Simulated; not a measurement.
Consider the substitution at a C–O bond: `O=C(S)O[SiH3]` + H₂Se → `O=C(S)[SeH]` + `O[SiH3]`.

Program: an electronic-structure code. Geometries: PBE0-D4/def2-TZVP. ΔE: electronic, gas phase. CCSD(T)/CBS adds triple-zeta CCSD(T) − MP2 to the extrapolated MP2 energy (def2 sets, frozen cores). DFT in def2-TZVPP. HSE06 is defined as in plane-wave codes. For Se outer-core shells are correlated without core-valence functions, which leaves a few kJ/mol of doubt a bond. Scalar relativity is left out up to krypton. Each species was taken in one conformer, which may not be the lowest.

```json
{"level": "LDA (SPW92)", "ΔE (kcal/mol)": "8.1", "difference from CCSD(T)/CBS": "1.9"}
{"level": "r2SCAN-D4", "ΔE (kcal/mol)": "6.4", "difference from CCSD(T)/CBS": "0.2"}
{"level": "ωB97M-V", "ΔE (kcal/mol)": "8.7", "difference from CCSD(T)/CBS": "2.5"}
{"level": "B2PLYP", "ΔE (kcal/mol)": "6.3", "difference from CCSD(T)/CBS": "0.1"}
{"level": "r2SCAN", "ΔE (kcal/mol)": "6.3", "difference from CCSD(T)/CBS": "0.1"}
{"level": "PBE0", "ΔE (kcal/mol)": "7.0", "difference from CCSD(T)/CBS": "0.8"}
{"level": "r2SCAN0", "ΔE (kcal/mol)": "7.9", "difference from CCSD(T)/CBS": "1.7"}
{"level": "HSE06", "ΔE (kcal/mol)": "6.9", "difference from CCSD(T)/CBS": "0.7"}
{"level": "CAM-B3LYP", "ΔE (kcal/mol)": "9.1", "difference from CCSD(T)/CBS": "2.9"}
{"level": "LC-ωPBE", "ΔE (kcal/mol)": "9.9", "difference from CCSD(T)/CBS": "3.7"}
{"level": "HF/def2-SVP", "ΔE (kcal/mol)": "19.3", "difference from CCSD(T)/CBS": "13.1"}
{"level": "MP2/def2-SVP", "ΔE (kcal/mol)": "14.2", "difference from CCSD(T)/CBS": "8.0"}
{"level": "CCSD/def2-SVP", "ΔE (kcal/mol)": "16.2", "difference from CCSD(T)/CBS": "10.0"}
{"level": "SCS-MP2/def2-TZVPP", "ΔE (kcal/mol)": "6.3", "difference from CCSD(T)/CBS": "0.1"}
{"level": "MP2/def2-QZVPP", "ΔE (kcal/mol)": "4.8", "difference from CCSD(T)/CBS": "-1.4"}
{"level": "CCSD/CBS(def2)", "ΔE (kcal/mol)": "7.1", "difference from CCSD(T)/CBS": "0.9"}
{"level": "CCSD(T)/CBS", "ΔE (kcal/mol)": "6.2", "difference from CCSD(T)/CBS": "0"}
```

Largest T1 diagnostic among the species: 0.015.

At CCSD(T), def2-SVP lies +9.4 kcal/mol from the extrapolated value and def2-TZVPP +1.1 kcal/mol. From PBE to PBE0 (25 % exact exchange), in def2-TZVPP and without D4, ΔE moves by +2.3 kcal/mol. Leaving LDA and LC-ωPBE aside and taking each functional with its dispersion term where it has one, the values, not all of them listed here, spread over 5.3 kcal/mol, from BLYP-D4 to ωB97X-V. LDA lies +3.4 kcal/mol from PBE without D4.

CCSD(T)/CBS has its own doubt, a few kJ/mol and more with outer-core shells, so smaller differences from it don't rank the levels.

Wall times of runs on species here (3 to 9 atoms): BLYP-D4/def2-TZVPP single point (4 runs), 0.5 to 2.3 s each; PBE0-D4/def2-TZVPP single point (4 runs), 0.56 to 3.9 s each; wB97X-V/def2-TZVPP single point (4 runs), 1.3 to 8.5 s each; wB97M-V/def2-TZVPP single point (4 runs), 1.8 to 11 s each; PBE0-D4/def2-TZVP relaxation (4 runs), 3.7 to 29 s each; PBE0-D4/def2-TZVP vibrational analysis (4 runs), 4.5 s to 1.9 min each. They ran on 2 to 4 threads of various AMD EPYC, Arm Neoverse and Intel Xeon processors (where recorded). Some hosts were shared, and the program was a development build.
